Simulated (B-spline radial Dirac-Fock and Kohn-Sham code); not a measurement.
# Atomic livermorium: differential elastic cross section for electrons at 11.2 keV

Method: relativistic (Dirac) partial waves in the static field of the Dirac-Fock atom with Furness-McCarthy exchange, without polarisation or absorption potentials. Computed with a radial B-spline solver.

The run's input, task.json:

```json
{"items": [{
  "Z": 116,
  "q": 0,
  "cfg": [[1, 0, 2], [2, 0, 2], [2, 1, 6], [3, 0, 2], [3, 1, 6], [3, 2, 10], [4, 0, 2], [4, 1, 6], [4, 2, 10], [4, 3, 14], [5, 0, 2], [5, 1, 6], [5, 2, 10], [5, 3, 14], [6, 0, 2], [6, 1, 6], [6, 2, 10], [7, 0, 2], [7, 1, 4]],
  "A": 293,
  "rrms": 6.1226,
  "do": "elastic",
  "energies": [[11200.0, 0]],
  "theta": [0, 0.5, 1, 2, 4, 8, 12, 16, 24, 32, 45, 60, 75, 90, 105, 120, 135, 150, 165, 180]
}]}
```

Launch: `python xray2_run.py task.json out`

| θ (°) | dσ/dΩ (a₀²/sr) | Sherman function |
| --- | --- | --- |
| 0 | 556 | 0.000 |
| 0.5 | 512 | 0.000 |
| 1 | 409 | 0.000 |
| 2 | 208 | 0.000 |
| 4 | 52.0 | 0.000 |
| 8 | 7.40 | 0.001 |
| 12 | 2.27 | -0.002 |
| 16 | 1.01 | -0.010 |
| 24 | 0.327 | -0.011 |
| 32 | 0.141 | 0.041 |
| 45 | 0.0516 | 0.078 |
| 60 | 0.0253 | -0.197 |
| 75 | 0.0196 | -0.168 |
| 90 | 0.0147 | 0.203 |
| 105 | 0.00758 | 0.587 |
| 120 | 0.00368 | 0.120 |
| 135 | 0.00758 | -0.585 |
| 150 | 0.0180 | -0.352 |
| 165 | 0.0288 | -0.152 |
| 180 | 0.0333 | 0.000 |

The total elastic cross section is 4.29 a₀², the first transport cross section 0.217 a₀² and the second, weighted with (3/2) sin²θ, 0.323 a₀². The mean deflection is ⟨1 − cos θ⟩ = 0.0505, and 1.5 % of the collisions scatter beyond 90°.

On this grid of angles the cross section has a minimum near 120°.
